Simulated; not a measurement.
Species: BeH2, charge 1, doublet. BeH2+ (parent SMILES [BeH2], doublet).
B3LYP-D3(BJ)/def2-TZVP minimum from the program:
```xyz
3

Be    -0.2815     0.0060     0.1661
H      0.9841    -0.5933     0.4021
H      0.1418     0.5694    -1.0667
```
Charge +1, spin multiplicity 2.

Total energies in def2-TZVPP, 3 correlated electrons, 1 frozen orbitals. Radicals and triplets start from unrestricted determinants; spin-orbit coupling is neglected. Cores are frozen in correlated methods. No relativity. Full CI freezes restricted core orbitals and the other rows unrestricted ones, which leaves a small offset even where coupled cluster is exact. The UHF reference of H2Be+ (parent SMILES [BeH2], doublet) is spin-contaminated (<S^2> up to 0.04 over the pure value in the sets run). The spin of H2Be+ (parent SMILES [BeH2], doublet) was assumed, and the state is the lowest solution found for it.

```csv
method,program,energy (Eh),error against FCI (mEh)
HF,unnamed code,-15.36849,47.61
MP2,unnamed code,-15.40204,14.06
CCSD,unnamed code,-15.41555,0.56
CCSD(T),unnamed code,-15.41595,0.15
CCSDT,unnamed code,-15.41611,-0.01
FCI,unnamed code,-15.41610,0.00
```
